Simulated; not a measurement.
Reactions of CH9GeNSi, SMILES `C[SiH2][NH][GeH3]`.

Isolated molecules relaxed with PBE0-D4/def2-TZVP; ΔE leaves out vibrations. CCSD(T)/CBS is the MP2 limit (def2-TZVPP, def2-QZVPP) plus CCSD(T) − MP2 in def2-TZVPP, frozen cores. This one scheme is used for every species. Functionals use def2-TZVPP. For Ge, Se outer-core shells are correlated without core-valence functions, which leaves a few kJ/mol of doubt a bond. Scalar relativity is left out up to krypton. One conformer a species, not always the lowest.

```json
{"reaction": "`C[SiH2][NH][GeH3]` + `NBO` → `CB(N)O` + `[SiH3][NH][GeH3]`", "CCSD(T)/CBS(def2) (kJ/mol)": "4"}
{"reaction": "`C[SiH2][NH][GeH3]` + SiH₄ → `[SiH3][SiH2][NH][GeH3]` + CH₄", "CCSD(T)/CBS(def2) (kJ/mol)": "1"}
{"reaction": "`C[SiH2][NH][GeH3]` + NH₃ → `[NH2][GeH3]` + `C[SiH2]N`", "CCSD(T)/CBS(def2) (kJ/mol)": "?"}
{"reaction": "`C[SiH2][NH][GeH3]` + `C[SeH]` → `C[SiH2][Se]C` + `[NH2][GeH3]`", "CCSD(T)/CBS(def2) (kJ/mol)": "-5"}
{"reaction": "`C[SiH2][NH][GeH3]` + `NB(O)Cl` → `NB(Cl)[O][GeH3]` + `C[SiH2]N`", "CCSD(T)/CBS(def2) (kJ/mol)": "-6"}
{"reaction": "`C[SiH2][NH][GeH3]` + `C=C(N)O` → `C=C(N)[O][GeH3]` + `C[SiH2]N`", "CCSD(T)/CBS(def2) (kJ/mol)": "-12"}
{"reaction": "`C[SiH2][NH][GeH3]` + `O[SiH3]` → `C[SiH2]O[SiH3]` + `[NH2][GeH3]`", "CCSD(T)/CBS(def2) (kJ/mol)": "?"}
{"reaction": "`C[SiH2][NH][GeH3]` → `C[NH][GeH3]` + `[SiH2]`", "CCSD(T)/CBS(def2) (kJ/mol)": "379"}
{"reaction": "`C[SiH2][NH][GeH3]` → `C[SiH2]N` + `[GeH2]`", "CCSD(T)/CBS(def2) (kJ/mol)": "180"}
{"reaction": "`C[SiH2][NH][GeH3]` + CH₃OH → `CO[SiH2][NH][GeH3]` + CH₄", "CCSD(T)/CBS(def2) (kJ/mol)": "?"}
```

(1) Fill in the missing values. (Best estimate.)

Largest T1 diagnostic: 0.014, for `[SiH2]`.

Answers

(1) The calculation gave: `C[SiH2][NH][GeH3]` + NH₃ → `[NH2][GeH3]` + `C[SiH2]N`: +16.4 kJ/mol; `C[SiH2][NH][GeH3]` + `O[SiH3]` → `C[SiH2]O[SiH3]` + `[NH2][GeH3]`: -51.8 kJ/mol; `C[SiH2][NH][GeH3]` + CH₃OH → `CO[SiH2][NH][GeH3]` + CH₄: -112.8 kJ/mol.

Wall-clock times of runs on species here (3 to 14 atoms): PBE0-D4/def2-TZVPP single point (23 runs), 0.25 to 15 s each on 2 to 4 threads, plus one NVIDIA H100 GPU for one of the runs; PBE0-D4/def2-TZVP vibrational analysis (21 runs), 0.9 s to 6.1 min each on 2 to 4 threads. They ran on various AMD EPYC and Arm Neoverse processors (where recorded). Some hosts and some GPUs were shared, so the times are rough. The program was a development build.
